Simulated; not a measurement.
Reactions of C4H11N (`CCN(C)C`).

Program: an electronic-structure code. Geometries: PBE0-D4/def2-TZVP. ΔE: electronic, gas phase. CBS: MP2 limit from def2 TZ/QZ plus the TZ coupled-cluster correction, frozen cores. Functionals use def2-TZVPP. def2 core potentials past Kr. For Ga, Ge, I outer-core shells are correlated without core-valence functions, which leaves a few kJ/mol of doubt a bond. Scalar relativity is left out up to krypton. Each species was taken in one conformer, which may not be the lowest.

```tsv
reaction	r2SCAN-D4 (kcal/mol)	HF/CBS(def2) (kcal/mol)	PBE0-D4 (kcal/mol)	MP2/CBS(def2) (kcal/mol)
`CCN(C)C` + `O[SiH2]O` → `CC[SiH](O)O` + `CNC`	-13.0	-12.7	-13.1	-12.0
`CCN(C)C` + `[OH][AlH][I]` → `CC[O][AlH][I]` + `CNC`	6.9	3.2	6.9	9.4
`CCN(C)C` + `C[CH2][GeH3]` → `C[CH2][GeH2][CH3]` + `CN(C)C`	-6.4	-5.9	-6.2	-7.2
`CCN(C)C` + `O[Si](F)(Cl)Cl` → `CO[Si](F)(Cl)Cl` + `CN(C)C`	12.8	9.7	13.0	14.8
`CCN(C)C` + `[CH3][Ga]([NH2])[OH]` → `C[O][Ga]([CH3])[NH2]` + `CCNC`	9.0	5.6	8.9	11.6
`CCN(C)C` + `O[SiH2][SiH](O)F` → `C[Si@H](O)[Si@H](O)F` + `CCNC`	-17.1	-16.7	-16.9	-16.3
```

Task: Give the CCSD(T)/CBS values in the same order. (An estimate is asked.)

Result: Computed: -12.1, 8.0, -6.5, 13.6, 10.0, -16.1 kcal/mol.

Largest T1 diagnostic: 0.013, for `[CH3][Ga]([NH2])[OH]`.

Wall-clock times of runs on species here: PBE0-D4/def2-TZVP vibrational analysis (15 runs), 27 s to 3.3 min each. They ran on 2 to 4 threads of various AMD EPYC, Arm Neoverse and Intel Xeon processors (where recorded), plus one NVIDIA H100 GPU for 3 of the runs. Some shared hosts and GPUs; development build.
